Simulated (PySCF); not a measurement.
C₄H₉O₃ (doublet state).
Structure used (GFN2-xTB), in Å, numbered top down from 1:
```xyz
16
C4H9O3 angstrom
C      1.7096    0.5113    1.6896
O      0.5437    0.5603    0.9085
C      0.7807    0.3307   -0.4697
C     -0.5626    0.3003   -1.1978
C     -1.3972   -0.8616   -0.7452
O     -2.3971   -1.2547   -1.6041
O     -1.7679   -0.9301    0.5836
H      2.1913   -0.4714    1.6200
H      2.4267    1.2791    1.3777
H      1.4050    0.6958    2.7176
H      1.3053   -0.6272   -0.5999
H      1.4159    1.1317   -0.8753
H     -0.3992    0.2041   -2.2700
H     -1.0749    1.2555   -1.0075
H     -3.0774   -1.6863   -1.0733
H     -1.1097   -0.4284    1.0887
```

Structure optimised with GFN2-xTB, isolated species. This method treats the open shell by occupation alone, without spin polarisation.

Masses are those of the commonest isotopes; rigid-rotor values at the optimised geometry. The values belong to one conformer with, in the numbering `[CH3:1][O:2][CH2:3][CH2:4][C:5]([OH:6])[OH:7]`, C1–O2–C3–C4 176°, O2–C3–C4–C5 -65°, C3–C4–C5–O6 -159°, C4–C5–O6–H -154°, C4–C5–O7–H -25°.

Q: What are A, B and C (MHz)?

A: Ia = 82.40, Ib = 354.94, Ic = 416.37 u·Å²; 505379 MHz·u·Å²/I gives A = 6133, B = 1424, C = 1214 MHz.

Q: What kind of rotor is it?

A: A near-prolate asymmetric top. Ray's parameter κ = (2B − A − C)/(A − C) = -0.915; −1 is the prolate and +1 the oblate limit.

Q: Is it planar, by Δ = Ic − Ia − Ib?

A: Not planar: Δ = Ic − Ia − Ib = -20.96 u·Å². For a rigid frame Δ = −2 Σ m c², so Σ m c² = 10.48 u·Å² lies off the ab plane: 5.66 from hydrogen and 4.82 from heavier atoms. The atom farthest from that plane is 1.43 Å away.

Q: Give the other two planar moments, Paa and Pbb, and the rms extents of the mass along the axes.

A: Paa = Σ m a² = (Ib + Ic − Ia)/2 = 344.45 and Pbb = Σ m b² = (Ia + Ic − Ib)/2 = 71.92 u·Å². With the mass M = 105.06 u, the rms extents √(P/M) along a, b and c are 1.81, 0.83, 0.32 Å.

Q: Estimate the classical rotational partition function at 10 K, 100 K and 500 K.

A: Point group C1, symmetry number σ = 1; q = (√π/σ)·√((kT/h)³/(ABC)), k/h = 20836.6 MHz/K: 1640 at 10 K, 51800 at 100 K, 579000 at 500 K.

For this open shell read J as N, the rotation without spin; fine and hyperfine splittings come on top. No GFN2-xTB frequencies stand behind this structure, so it isn't proved a minimum. Constants of a rigid frame at the computed geometry: no zero-point averaging, no centrifugal distortion.

The calculation behind this (16 atoms in its input) took 54 s (wall time) on one thread (processor not recorded).
